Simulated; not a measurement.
`N[SiH](Cl)[InH2]` + `C=N` → `C=N[SiH](N)Cl` + `[InH3]` at 298.15 K and 1 bar (cleavage of the Si–In bond).

Gas-phase electronic energies from the program, PBE0-D4/def2-TZVP geometries. CCSD(T)/CBS adds triple-zeta CCSD(T) − MP2 to the extrapolated MP2 energy (def2 sets, frozen cores). This one scheme is used for every species. def2 core potentials past Kr. For In outer-core shells are correlated without core-valence functions, which leaves a few kJ/mol of doubt a bond. One conformer a species, not always the lowest.

```
           species  CCSD(T)/CBS energy (Eh)  H − E (kJ/mol)  S (J/(mol·K))
`N[SiH](Cl)[InH2]`               -996.44148           151.9          379.8
             `C=N`                -94.52360           115.3          227.0
   `C=N[SiH](N)Cl`               -899.40674           199.4          353.8
          `[InH3]`               -191.56739            54.8          229.0
```

H − E and S are ideal-gas, rigid-rotor, harmonic terms from PBE0-D4/def2-TZVP, for one conformer and one mirror image of each species. 1 Eh = 2625.50 kJ/mol, R = 8.31446 J/(mol·K).

**Question.** By hand: ΔE, ΔH, ΔS and ΔG.

**Answer.** ΔE = (-899.40674) + (-191.56739) − (-996.44148) − (-94.52360) = -0.00905 Eh = -23.8 kJ/mol. Δ(H − E) = 199.4 + 54.8 − 151.9 − 115.3 = -13.0, so ΔH = -36.8 kJ/mol. ΔS = 353.8 + 229.0 − 379.8 − 227.0 = -24.0 J/(mol·K). ΔG = -36.8 − 298.15 × (-24.0)/1000 = -29.6 kJ/mol.

**Question.** By hand: the equilibrium constant, and the temperature at which ΔG would vanish if ΔH and ΔS stayed fixed.

**Answer.** log₁₀ K = −ΔG/(RT ln 10) = 5.2. ΔG = 0 at ΔH/ΔS = 1533 K.

ΔH outweighs TΔS. A doubt of 5 kJ/mol in ΔE shifts log₁₀ K by 0.9 here. Other conformers and mirror images would add mixing entropy, several J/(mol·K) or more a flexible species. These are equilibria of isolated gas molecules and say nothing of rates. Largest T1 diagnostic: 0.014 (customary marks: 0.02 for closed shells, 0.045 for open ones).

Wall-clock times of runs on species here (4 to 10 atoms): PBE0-D4/def2-TZVP relaxation (4 runs), 6.5 s to 2 min each; PBE0-D4/def2-TZVP vibrational analysis (4 runs), 11 s to 2.3 min each. They ran on 2 to 4 threads of Arm Neoverse V1 or Arm Neoverse V2 (where recorded). Some hosts were shared, and the program was a development build.
